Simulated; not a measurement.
A set of 12 reactions (ligand exchange), with CCSD(T)/CBS values in kJ/mol:

| reaction | ΔE |
| --- | --- |
| `C#[C][Sn]([F])([F])[Cl]` + H–F → `C#[C][Sn]([F])([F])[F]` + HCl | 38.8 |
| `C[SiH](O)S[SiH3]` + `O[Si](Cl)(Cl)Cl` → `[SiH3]O[Si](Cl)(Cl)Cl` + `C[SiH](O)S` | -44.3 |
| `C[SiH](O)S[SiH3]` + `CCBS` → `CCBS[SiH3]` + `C[SiH](O)S` | 10.6 |
| `BC=N` + `O[CH2][GeH3]` → `BO[CH2][GeH3]` + `C=N` | -152.8 |
| `Cl[SiH](Cl)[O][GeH3]` + `OC(O)=S` → `OC(=S)[O][GeH3]` + `O[SiH](Cl)Cl` | 9.8 |
| `F[CH]1[O][Al]1[SiH3]` + `NCBCl` → `[SiH3]NCBCl` + `F[CH]1[O][AlH]1` | -18.2 |
| `[F][Hf]([Cl])([Cl])[Br]` + HBr → `[Cl][Hf]([Cl])([Br])[Br]` + H–F | 9.9 |
| `N[SiH2]CBO` + `[OH][SnH3]` → `OB[O][SnH3]` + `C[SiH2]N` | -137.4 |
| `F[CH]1[O][Al]1[SiH3]` + `CO[SiH](N)O` → `CO[SiH](N)O[SiH3]` + `F[CH]1[O][AlH]1` | -88.0 |
| `[SiH3]C(S)=[Se]` + `CC(N)O` → `CC(N)O[SiH3]` + `SC=[Se]` | -83.5 |
| `BC=N` + `OC[SiH](F)F` → `BOC[SiH](F)F` + `C=N` | -152.3 |
| `C[Si](C)(C)[Sn]([Cl])([Cl])[Cl]` + `[Li][OH]` → `[Li][O][Si](C)(C)C` + `[Cl][SnH]([Cl])[Cl]` | -68.3 |

Program: an electronic-structure code. Geometries: PBE0-D4/def2-TZVP. ΔE: electronic, gas phase. CCSD(T)/CBS is the MP2 limit (def2-TZVPP, def2-QZVPP) plus CCSD(T) − MP2 in def2-TZVPP, frozen cores. This one scheme is used for every species. DFT in def2-TZVPP. B3LYP here is the variant with VWN-RPA as its local correlation; programs differ in this. def2 core potentials past Kr. For Br, Ge, Hf, Li, Se, Sn outer-core shells are correlated without core-valence functions, which leaves a few kJ/mol of doubt a bond. Scalar relativity is left out up to krypton. Each species was taken in one conformer, which may not be the lowest.

Give the mean, mean absolute and largest difference (level minus CCSD(T)/CBS, kJ/mol) for: PBE-D4, PBE0-D4, PBE, r2SCAN, PBE0, B3LYP, HF/def2-TZVPP, MP2/def2-TZVPP, SCS-MP2/def2-TZVPP, CCSD/def2-TZVPP, HF/def2-QZVPP, MP2/def2-QZVPP, MP2/CBS(def2), CCSD/CBS(def2). (An estimate is asked.)

The program gave:
```csv
level,mean,mean absolute,largest
PBE-D4,9.8,10.9,27.9
PBE0-D4,6.7,6.7,18.2
PBE,9.5,11.3,32.7
r2SCAN,2.1,5.2,16.4
PBE0,6.4,6.7,22.5
B3LYP,-0.5,6.3,22.4
HF/def2-TZVPP,-10.5,13.8,-39.5
MP2/def2-TZVPP,-2.3,3.0,-8.3
SCS-MP2/def2-TZVPP,-4.2,4.9,-10.8
CCSD/def2-TZVPP,-2.6,4.1,-14.2
HF/def2-QZVPP,-11.4,15.0,-41.5
MP2/def2-QZVPP,-1.9,3.7,-9.5
MP2/CBS(def2),-1.0,4.7,-11.7
CCSD/CBS(def2),-1.2,2.2,-4.2
```

The largest T1 diagnostic in the set is 0.018, for `F[CH]1[O][Al]1[SiH3]` (customary mark 0.02).

CCSD(T)/CBS is a level of theory with its own doubt, and the functionals carry their triple-zeta basis error, so these figures describe this set and don't rank the functionals.

Wall times of runs on species here (2 to 17 atoms): PBE-D4/def2-TZVPP single point (41 runs), 0.2 to 8 s each on 2 to 4 threads, plus one NVIDIA H100 GPU for 4 of the runs; CCSD(T)/def2-QZVPP single point (8 runs), 0.75 s to 1.9 min each on 2 to 4 threads, plus one NVIDIA H100 GPU for 2 of the runs; PBE0-D4/def2-TZVP relaxation (41 runs), 0.65 to 98 s each on 2 to 4 threads, plus one NVIDIA H100 GPU for 4 of the runs; PBE0-D4/def2-TZVP vibrational analysis (31 runs), 1.2 s to 4.3 min each on 2 to 4 threads, plus one NVIDIA H100 GPU for one of the runs. They ran on various AMD EPYC, Arm Neoverse and Intel Xeon processors (where recorded). Some hosts and some GPUs were shared, so the times are rough. The program was a development build.
